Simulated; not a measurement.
Values are calculated unless marked as measured or tabulated.
Species: Be III. Configuration: [He]. Level of theory: non-relativistic Kohn-Sham, exchange-only LDA, spin-polarised, spherical densities, point nucleus (a radial shooting solver on a logarithmic mesh with Libxc functionals).

Normalised radial functions P(r) = r R(r), r in bohr:

r	1s
0.01259	0.1743
0.01465	0.2012
0.0172	0.2337
0.02002	0.2690
0.02349	0.3114
0.02735	0.3570
0.03209	0.4111
0.03736	0.4686
0.04349	0.5324
0.05104	0.6064
0.05942	0.6829
0.06973	0.7695
0.08118	0.8563
0.09526	0.9509
0.1109	1.0414
0.1291	1.1295
0.1515	1.2155
0.1764	1.2862
0.207	1.3433
0.241	1.3756
0.2828	1.3809
0.3292	1.3542
0.3832	1.2942
0.4497	1.1950
0.5236	1.0696
0.6144	0.9120
0.7153	0.7479
0.8394	0.5731
0.9771	0.4177
1.138	0.2834
1.335	0.1722
1.554	0.0972

1s: eigenvalue -128.64 eV, 0 radial nodes, <r> = 0.422 bohr, 90 % of the charge inside 0.760 bohr.

Time and hardware: the run behind this took 0.09 s on one thread (processor not recorded).
